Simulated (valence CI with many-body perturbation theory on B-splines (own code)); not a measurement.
## No⁶¹⁺: one-electron terms

Calculated by configuration interaction combined with many-body perturbation theory (CI+MBPT): five valence electrons over a frozen Dirac-Fock core [Kr], radial functions for each j: 7 s, 7 p, 8 d, 6 f, 4 g, 1 h, with the one-electron correlation potential Σ1 (screened to all orders), the two-electron term Σ2, the three-electron term Σ3, Breit, model QED; selected single and double excitations, second order for the rest, scaled by the run's own slope (own B-spline code, finite nucleus).

No measured spectrum was set against this ion. As an estimate, large intervals hold to a few tenths of a per cent, small ones and those within an open d or f shell to about a per cent. Excitations out of the core, of the other parity, are not computed and may begin above about 218 eV (a cautious bound); beyond it only levels of the ground parity were kept, without lifetimes.

These are the spectroscopic orbitals of the CI (the correlating ones are not listed), shaped by the core and the other valence electrons. h is the expectation value of the core's Dirac-Fock operator, without the valence repulsion; Σ1 is computed up to l = 3 at one energy for each symmetry, that of its lowest orbital but kept below the first core excitation, so for empty shells it is not the orbital's own correlation shift; Breit and QED include the response of the core.

```
Orbital  h (hartree)  Σ1 (cm⁻¹)  Breit (cm⁻¹)  QED (cm⁻¹)  ⟨r⟩ (bohr)
  5s1/2      -117.68     -13403         22514       16511      0.4355
  6s1/2      -77.292      -5416         11902        8940      0.6628
  7s1/2      -54.678      -2850          6914        5328      0.9396
  5p1/2      -114.27     -14068         34236        2720      0.4348
  6p1/2      -75.423      -5854         18540        1504      0.6655
  7p1/2      -53.547      -3122         10758         906      0.9460
  5p3/2      -105.37     -10660         16166        3211      0.4745
  6p3/2      -70.615      -4735          9059        1819      0.7127
  7p3/2      -50.652      -2601          6347        1113       1.002
  4d3/2      -165.42     -26164         34220       -2145      0.2638
  5d3/2      -100.36     -12952         15413        -752      0.4648
  6d3/2      -67.856      -6028          8429        -386      0.7125
  4d5/2      -161.59     -24217         21674        -371      0.2716
  5d5/2      -98.592     -12540          9965        20.6      0.4742
  6d5/2      -66.876      -5780          5520        32.7      0.7238
  4f5/2      -149.95     -50666         13434       -2445      0.2432
  5f5/2      -93.461     -12711          5983        -943      0.4546
  4f7/2      -148.74     -41195          5467       -1604      0.2466
  5f7/2      -92.883     -11831          2540        -565      0.4583
  5g7/2      -89.002                      312        -478      0.4185
  5g9/2      -88.768                     -670        -307      0.4205
```

Among the shells of the start configuration 4d5, Σ1 is largest in size for 4d3/2, where it is 0.072 % of h.

Lowest root of each symmetry, sizes in configuration state functions:

| J | Parity | Roots | Reference | Variational | Second order | Change by selected CI (cm⁻¹) | Change by second order (cm⁻¹) |
| --- | --- | --- | --- | --- | --- | --- | --- |
| 1/2 | even | 4 | 77 | 20937 | 181732 | -12049 | -23 |
| 3/2 | even | 7 | 141 | 26579 | 418448 | -10562 | -54 |
| 5/2 | even | 10 | 183 | 27320 | 484969 | -10565 | -113 |
| 7/2 | even | 7 | 192 | 25036 | 536315 | -10301 | -188 |
| 9/2 | even | 5 | 181 | 25380 | 550655 | -10933 | -181 |
| 11/2 | even | 3 | 150 | 25715 | 400707 | -10440 | -62 |
| 13/2 | even | 1 | 112 | 19612 | 323490 | -10361 | -28 |
| 1/2 | odd | 4 | 27 | 31974 | 297880 | -19093 | -34 |
| 3/2 | odd | 6 | 48 | 31097 | 656827 | -17250 | -114 |
| 5/2 | odd | 8 | 61 | 30566 | 743507 | -20334 | -136 |
| 7/2 | odd | 8 | 63 | 29937 | 732523 | -21818 | -213 |
| 9/2 | odd | 6 | 54 | 29547 | 852753 | -19929 | -302 |
| 11/2 | odd | 5 | 42 | 29985 | 780151 | -18933 | -260 |
| 13/2 | odd | 3 | 28 | 30819 | 775069 | -18756 | -149 |
| 15/2 | odd | 2 | 15 | 30737 | 284888 | -19232 | -117 |

Cost: the calculation behind this took 4.6 min (wall time) on one thread of Intel Xeon at 2.3 GHz. The host was shared with other jobs.
